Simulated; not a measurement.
All-electron atom: Cm III in [Rn] 5f8.

All-electron calculation, scalar-relativistic Kohn-Sham, r2SCAN, spin-polarised, spherical densities, finite nucleus; open shells are filled with parallel spins first (spin-orbit coupling, left out, can overturn this in heavy ions); meta-GGA in the generalised Kohn-Sham scheme; Fermi nuclear charge, rms radius 5.8153 fm. Program: a radial shooting solver on a logarithmic mesh with Libxc functionals.

Energy parts (Ry):
| part | energy |
|---|---|
| total | -62405.2174 |
| kinetic | 74680.4432 |
| electron-nucleus | -159068.9491 |
| Hartree | 23003.7143 |
| exchange-correlation | -1020.4258 |

Orbitals (lengths in bohr, moments of r in powers of bohr; <r^-3> diverges for s and p1/2):
orbital  occ.  eigenvalue (Ry)      <r>  <r^-3>      <r^2>
1s up       1        -9470.441  0.01280       -  0.0002317
1s down     1        -9470.441  0.01280       -  0.0002317
2s up       1        -1803.758  0.05370       -   0.003440
2s down     1        -1803.759  0.05370       -   0.003440
2p up       3        -1475.927  0.05065   57080   0.003149
2p down     3        -1475.927  0.05065   57080   0.003149
3s up       1        -463.4996   0.1386       -    0.02202
3s down     1        -463.4279   0.1386       -    0.02202
3p up       3        -373.1184   0.1438   14110    0.02403
3p down     3        -373.0431   0.1438   14110    0.02403
3d up       5        -299.4277   0.1312    1501    0.02011
3d down     5        -299.3705   0.1312    1501    0.02011
4s up       1        -122.3258   0.2987       -     0.1006
4s down     1        -122.2928   0.2988       -     0.1007
4p up       3        -92.75143   0.3233    3797     0.1186
4p down     3        -92.73090   0.3234    3793     0.1187
4d up       5        -64.57368   0.3349   371.9     0.1289
4d down     5        -64.54772   0.3349   371.6     0.1289
4f up       7        -35.42436   0.3276   84.43     0.1251
4f down     7        -35.36620   0.3276   84.38     0.1250
5s up       1        -28.49338   0.6167       -     0.4247
5s down     1        -28.29311   0.6144       -     0.4217
5p up       3        -19.24436   0.6954   922.5     0.5423
5p down     3        -18.96221   0.6924   936.3     0.5380
5d up       5         -9.84128   0.8086   75.29     0.7424
5d down     5         -9.49386   0.8058   76.51     0.7382
5f up       7         -1.33976    1.244   8.254      1.903
5f down     1         -1.01079    1.314   7.819      2.185
6s up       1         -5.06952    1.356       -      2.056
6s down     1         -4.78250    1.379       -      2.130
6p up       3         -2.85435    1.682   146.4      3.180
6p down     3         -2.66366    1.722   135.0      3.337

The highest occupied level is 5f down at -13.753 eV. For comparison, the ionisation energy in NIST's Atomic Spectra Database is 20.1 eV (semi-empirical). In exact Kohn-Sham theory the highest level is minus the ionisation energy, but local and semilocal functionals leave it too shallow, through self-interaction and a potential that decays too fast; potentials with the right tail come closer. Spin moment in Bohr magnetons: 6. The spin density at the nucleus is -8.1 e/bohr^3 (1s 0.1, 2s -1.5, 3s -30.8, 4s 39.7, 5s -125.9, 6s 110.2). The electron density at the nucleus is 9.646e+06 e/bohr^3 (large components only).

Run time: the calculation behind this took 0.22 s of wall time on one thread (processor not recorded).
